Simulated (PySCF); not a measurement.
# Computed vibrations of [Gd(C4H4)2]−

[Gd(C4H4)2]− (singlet in the valence; each metal's 4f electrons, 7 of them, lie in its core potential, out of spins and levels). PySCF 2.14.0, RKS PBE0, Gd lcecp-1-SVP with ECP53, C def2-SVP, H def2-SVP; non-relativistic Hamiltonian with scalar-relativistic core potentials where named; density fitting; no spin-orbit coupling. Central differences of gradients.

```xyz
17

Gd    0.0000    0.0000    0.0000
C     0.9941    0.2689    2.3743
C    -0.2689    0.9941    2.3743
C    -0.9941   -0.2689    2.3743
C     0.2689   -0.9941    2.3743
H     2.0350    0.5506    2.5502
H    -0.5506    2.0350    2.5502
H    -2.0350   -0.5506    2.5502
H     0.5506   -2.0350    2.5502
C     0.9941   -0.2689   -2.3743
C    -0.2689   -0.9941   -2.3743
C    -0.9941    0.2689   -2.3743
C     0.2689    0.9941   -2.3743
H     2.0350   -0.5506   -2.5502
H    -0.5506   -2.0350   -2.5502
H    -2.0350    0.5506   -2.5502
H     0.5506    2.0350   -2.5502
```

Run from Python with OMP_NUM_THREADS=4. Where DIIS fails, smearing, a level shift and second-order steps follow.
It took 2.6 min on 4 threads of Arm Neoverse V1, with other jobs on the host.

Task: What are the harmonic wavenumbers and infrared intensities?

Result: Modes are labelled in D4; negative numbers are unstable modes, those under 60 cm⁻¹ near the noise; a finer grid moves soft modes by up to 10 cm⁻¹.
| cm⁻¹ | km/mol | symmetry |
| --- | --- | --- |
| -129 | – | e |
| -129 | – | e |
| -70 | – | e |
| -70 | – | e |
| -18 | – | a1 |
| 17 | 78.4 | e |
| 17 | 78.4 | e |
| 289 | 0.0 | a1 |
| 314 | 73.3 | a2 |
| 346 | 4.0 | e |
| 346 | 4.0 | e |
| 349 | 131.9 | e |
| 349 | 131.9 | e |
| 621 | 0.0 | b2 |
| 628 | 0.0 | b1 |
| 690 | 442.4 | a2 |
| 696 | 0.0 | a1 |
| 725 | 0.0 | b2 |
| 730 | 0.0 | b1 |
| 906 | 15.9 | e |
| 906 | 15.9 | e |
| 911 | 101.8 | e |
| 911 | 101.8 | e |
| 944 | 0.0 | b2 |
| 946 | 0.0 | b1 |
| 953 | 0.0 | b1 |
| 954 | 0.0 | b2 |
| 1160 | 0.0 | a2 |
| 1160 | 0.0 | a1 |
| 1251 | 0.0 | b1 |
| 1252 | 0.0 | b2 |
| 1268 | 8.5 | a2 |
| 1271 | 0.0 | a1 |
| 1332 | 29.9 | e |
| 1332 | 29.9 | e |
| 1333 | 25.8 | e |
| 1333 | 25.8 | e |
| 3199 | 0.0 | b2 |
| 3200 | 0.0 | b1 |
| 3214 | 11.9 | e |
| 3214 | 11.9 | e |
| 3215 | 0.2 | e |
| 3215 | 0.2 | e |
| 3242 | 10.3 | a2 |
| 3242 | 0.0 | a1 |

Task: Is this a minimum?

Result: No: 4 unstable (and 1 more above −25 cm⁻¹, within the noise); the lowest moves the atoms so:
```
Gd   0.01 -0.02  0.00
C    0.00  0.05 -0.13
C   -0.04  0.00  0.12
C    0.00  0.05  0.13
C   -0.04  0.00 -0.12
H   -0.08  0.02  0.35
H   -0.05  0.07 -0.27
H   -0.08  0.02 -0.35
H   -0.05  0.07  0.27
C    0.00  0.06  0.00
C   -0.01  0.01  0.18
C    0.00  0.06  0.00
C   -0.01  0.01 -0.18
H    0.01  0.04  0.06
H    0.02  0.11 -0.44
H    0.01  0.04 -0.06
H    0.02  0.11  0.44
```

An lcecp potential fixes the number of 4f electrons, so in runs with it no electron can move into or out of that shell.
